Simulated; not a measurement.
These are PBE-D3(BJ)/def2-SVP run with values and carry that method's errors. All species are isolated molecules in the gas phase. One relaxed conformer stands for a flexible species; it need not be the lowest.

Reference species: (HSiO1.5)8 cube (neutral, multiplicity 1).

```yaml
HOMO: -7.20 eV
HOMO–LUMO gap: 6.83 eV
LUMO: -0.38 eV
vertical ionisation energy (Delta-SCF): 9.25 eV
```

After one change: the HOMO increases by 0.54 eV; the HOMO–LUMO gap falls by 0.95 eV; the LUMO falls by 0.40 eV; the vertical ionisation energy (Delta-SCF) drops by 1.06 eV.

Name the change that produced these shifts. The new species is one of these.
(A) (CH3SiO1.5)8 cube
(B) (CH2=CHSiO1.5)8 cube
(C) (C2H5SiO1.5)8 cube
(D) (OCH3SiO1.5)8 cube

D, (OCH3SiO1.5)8 cube
